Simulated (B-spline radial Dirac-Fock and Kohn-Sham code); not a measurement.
The N5-O23O23 Auger spectrum of Es⁺

System: einsteinium as Es⁺, configuration [Rn] 5f11 7s1.

Calculated with an atomic code on a B-spline grid, using Dirac-Fock energy differences between relaxed states, corrected for Breit and QED terms. The two-hole levels come from diagonalising the Coulomb interaction among the jj configurations; intensities are independent-particle Coulomb rates. Kinetic energies are from the vacuum level. Correlation energy is missing from these numbers. Open outer shells are spectators and are not coupled to the holes.

| kinetic energy (eV) | J | leading jj holes (weight) | leading LS term (weight) | intensity (%) |
| --- | --- | --- | --- | --- |
| 220.8 | 0 | O2O2 (1.00) | ³P0 (0.64) | 6.9 |
| 311.6 | 2 | O2O3 (1.00) | ¹D2 (0.69) | 69.3 |
| 314.7 | 1 | O2O3 (1.00) | ³P1 (1.00) | 2.8 |
| 396.9 | 0 | O3O3 (1.00) | ¹S0 (0.64) | 1.8 |
| 403.0 | 2 | O3O3 (1.00) | ³P2 (0.69) | 19.2 |

The strongest line, by its leading LS label ¹D2, lies at 311.6 eV. The mean weight of the leading component is 1.00 in jj and 0.73 in LS coupling, so jj labels describe these levels better.
